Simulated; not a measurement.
C$_{7}$H$_{15}$, charge +1, singlet, at a GFN2-xTB geometry (a state made from the parent by changing its charge). Base run: PBE/STO-3G run with an electronic-structure code.

The program was given this input:
Input:
```yaml
crystal:
  periodic: [false, false, false]
  atoms:
    - {symbol: C, position_ang: [3.47420869, 0.40358862, 0.07367201]}
    - {symbol: C, position_ang: [2.17633791, -0.20739114, -0.43100347]}
    - {symbol: C, position_ang: [1.07334867, -0.14286950, 0.64513119]}
    - {symbol: C, position_ang: [-0.13220600, -0.86827314, 0.37715738]}
    - {symbol: C, position_ang: [-1.44995206, -0.41770397, 0.69334418]}
    - {symbol: C, position_ang: [-1.88156466, 0.23607178, -0.68777411]}
    - {symbol: C, position_ang: [-3.30521942, 0.74619707, -0.54135702]}
    - {symbol: H, position_ang: [3.88569970, -0.16906613, 0.90077847]}
    - {symbol: H, position_ang: [3.32303395, 1.42920165, 0.40054664]}
    - {symbol: H, position_ang: [4.20822244, 0.41230443, -0.72717298]}
    - {symbol: H, position_ang: [1.82786689, 0.34838106, -1.30343888]}
    - {symbol: H, position_ang: [2.34437479, -1.24154110, -0.73347462]}
    - {symbol: H, position_ang: [1.48960521, -0.69135985, 1.51276595]}
    - {symbol: H, position_ang: [0.89402059, 0.87864220, 0.99326117]}
    - {symbol: H, position_ang: [-0.03867985, -1.78912068, -0.19379634]}
    - {symbol: H, position_ang: [-1.49056726, 0.35293871, 1.46150057]}
    - {symbol: H, position_ang: [-2.15876064, -1.22043694, 0.89088755]}
    - {symbol: H, position_ang: [-1.20832081, 1.05954441, -0.92267659]}
    - {symbol: H, position_ang: [-1.82975311, -0.50715884, -1.48241198]}
    - {symbol: H, position_ang: [-3.38450738, 1.49121788, 0.24528080]}
    - {symbol: H, position_ang: [-3.59138228, 1.21064241, -1.48376030]}
    - {symbol: H, position_ang: [-4.00057116, -0.06190781, -0.33331064]}
basis:
  gaussian:
    orbitals: STO-3G
hamiltonian:
  xc: pbe
total_charge: 1
```

The base run was repeated with changes; each row names its change, and settings that it needs were set with it.

```tsv
change	E (Eh)
base	-271.83198
functional = B97M-V	-272.26528
functional = r2scan	(withheld)
functional = lc_wpbe	-272.07682
functional = hse06	(withheld)
functional = pbe; dispersion = d3bjatm	-271.84949
functional = cam_b3lyp	(withheld)
functional = wB97M-V	-272.15746
functional = b3lyp	-272.22564
functional = blyp; dispersion = d4	(withheld)
functional = hf	-270.35393
functional = blyp; dispersion = d3bj	-272.03976
functional = wB97X-V	-272.19146
```

**Question.** Some entries are withheld; supply them.

**Answer.** 
- functional = r2scan, E (Eh): -272.07313
- functional = hse06, E (Eh): -271.90109
- functional = cam_b3lyp, E (Eh): -272.03560
- functional = blyp; dispersion = d4, E (Eh): -272.03600

Total energies compare only within one method and basis.
